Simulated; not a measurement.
Species: Ge4+. Configuration: [Ne] 3s1 3p6 3d10 4s1 (not the ground configuration). Calculated with a radial shooting solver on a logarithmic mesh with Libxc functionals: Dirac Kohn-Sham, PBE, spin-unpolarised, spherical densities, point nucleus.

Normalised radial functions P(r) = r R(r) (large component), r in bohr:

```
   r/bohr * 2p3/2, o 3d5/2 (the largest magnitude, 2.27, reaches the edge; | marks zero, & curves that meet)
 0.006531 o*
 0.007423 o*
 0.008437 o*
 0.009666 o *
  0.01099 o *
  0.01249 o  *
  0.01419 o   *
  0.01613 o    *
  0.01848 o     *
    0.021 o      *
  0.02387 o        *
  0.02713 o          *
  0.03083 o            *
  0.03533 o               *
  0.04015 o                   *
  0.04563 |o                     *
  0.05186 |o                         *
  0.05895 |o                              *
  0.06753 | o                                  *
  0.07676 | o                                      *
  0.08724 |  o                                          *
  0.09915 |   o                                             *
   0.1127 |    o                                               *
   0.1281 |      o                                               *
   0.1467 |        o                                             *
   0.1668 |          o                                          *
   0.1895 |            o                                     *
   0.2154 |               o                             *
   0.2448 |                  o                    *
   0.2805 |                     o          *
   0.3188 |                       o *
   0.3624 |                  *      o
   0.4118 |            *              o
   0.4681 |        *                   o
   0.5363 |    *                       o
   0.6095 |  *                        o
   0.6927 |*                        o
   0.7873 |*                      o
   0.8948 *                    o
    1.025 *                o
    1.165 *             o
    1.324 *          o
    1.505 *       o
    1.711 *    o
    1.944 *  o
    2.228 * o
    2.532 *o
    2.877 *o
     3.27 &
    3.717 &
    4.258 &
     4.84 &
    5.501 &
```

2p3/2: eigenvalue -1252.0 eV, 0 radial nodes, <r> = 0.185 bohr, 90 % of the charge inside 0.301 bohr. 3d5/2: eigenvalue -88.670 eV, 0 radial nodes, <r> = 0.690 bohr, 90 % of the charge inside 1.15 bohr.

The calculation behind this took 0.09 s on one thread of Arm Neoverse V2. The host was shared, so the time is rough.
